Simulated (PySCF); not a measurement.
Here is a computed PBE0-D3(BJ)/def2-TZVP geometry (Å):
```
C 
N   1  1.4416
C   2  1.3419  1  121.98
O   3  1.2070  2  126.71  1    -0.10
C   3  1.5461  2  114.39  1  -179.87
F   5  1.3285  3  110.21  2   118.08
F   5  1.3465  3  112.59  2    -1.96
F   5  1.3270  3  110.23  2  -122.12
H   1  1.0922  2  110.95  3  -117.03
H   1  1.0884  2  107.85  3     2.30
H   1  1.0918  2  110.77  3   121.67
H   2  1.0053  1  119.68  3   179.66
```
Z-matrix in Å and degrees, rows numbered from 1.

Charge 0, singlet.

Read off the bonds between heavy atoms and their formal orders.

C1–N2 (single); N2–C3 (single); C3–O4 (double); C3–C5 (single); C5–F6 (single); C5–F7 (single); C5–F8 (single). Hydrogens: H9, H10, H11 on C1; H12 on N2.

Give the structure as a SMILES string.

`CNC(=O)C(F)(F)F`, C3H4F3NO, CF3C(O)NHCH3. Among its features: amide, CF3 group and C–F bond.

Describe the place of each heavy atom.

C1: N-methyl carbon; N2: amide nitrogen; C3: amide carbonyl carbon; O4: amide oxygen; C5: CF3 carbon; F6/F7/F8: fluorine of a CF3 group.

What is the arrangement about C5?

It has 4 neighbours (C3, F6, F7, F8) and is tetrahedral (angles from 107.5° to 112.6°).

What is the arrangement about C1?

It has 4 neighbours (N2, H9, H10, H11) and is tetrahedral (angles from 107.8° to 111.0°).

Time and hardware: the PBE0-D3(BJ)/def2-TZVP geometry optimisation behind this (12 atoms in its input) needed 10 min on one thread of Arm Neoverse V2, with a peak memory of 1.5 GiB. The host was shared with other jobs.
